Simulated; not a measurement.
Results of a calculation; reference values are marked as such.
Species: neutral samarium. Configuration: [Xe] 4f6 6s2. Level of theory: Dirac Kohn-Sham, BLYP, spin-unpolarised, spherical densities, finite nucleus; open shells are shared between the two j in proportion to 2j + 1; Fermi nuclear charge, rms radius 5.0819 fm (a radial shooting solver on a logarithmic mesh with Libxc functionals).

Radial electron density D(r) = 4 pi r^2 rho(r):

```
   r/bohr * D(r) (the largest magnitude, 108, reaches the edge; | marks zero)
0.0009413 | *
 0.001105 | *
 0.001286 |  *
 0.001509 |   *
 0.001757 |    *
 0.002045 |     *
   0.0024 |      *
 0.002794 |        *
 0.003253 |           *
 0.003817 |             *
 0.004444 |                *
 0.005215 |                    *
 0.006071 |                        *
 0.007068 |                            *
 0.008294 |                                *
 0.009656 |                                    *
  0.01124 |                                       *
  0.01319 |                                         *
  0.01536 |                                          *
  0.01802 |                                         *
  0.02098 |                                        *
  0.02442 |                                      *
  0.02866 |                                     *
  0.03337 |                                     *
  0.03916 |                                       *
  0.04558 |                                            *
  0.05307 |                                                 *
  0.06227 |                                                     *
   0.0725 |                                                      *
   0.0844 |                                                   *
  0.09904 |                                              *
   0.1153 |                                         *
   0.1353 |                                        *
   0.1575 |                                           *
   0.1834 |                                               *
   0.2152 |                                              *
   0.2505 |                                       *
   0.2916 |                             *
   0.3422 |                    *
   0.3984 |                  *
   0.4676 |                    *
   0.5443 |                      *
   0.6337 |                    *
   0.7436 |               *
   0.8657 |          *
    1.016 |       *
    1.183 |     *
    1.377 |    *
    1.616 |   *
    1.881 |  *
     2.19 | *
     2.57 |*
    2.992 |*
    3.511 *
    4.087 *
    4.758 *
    5.583 *
      6.5 *
    7.567 *
     8.88 *
    10.34 *
    12.13 *
    14.12 *
```

D(r) has 4 maxima, at r = 0.0159, 0.0702, 0.195, 0.540 bohr, and minima at 0.0306, 0.129, 0.389 bohr, inside which lie 2.01, 11.18, 29.18 electrons.

Timing: the run behind this took 0.25 s on one thread (processor not recorded).
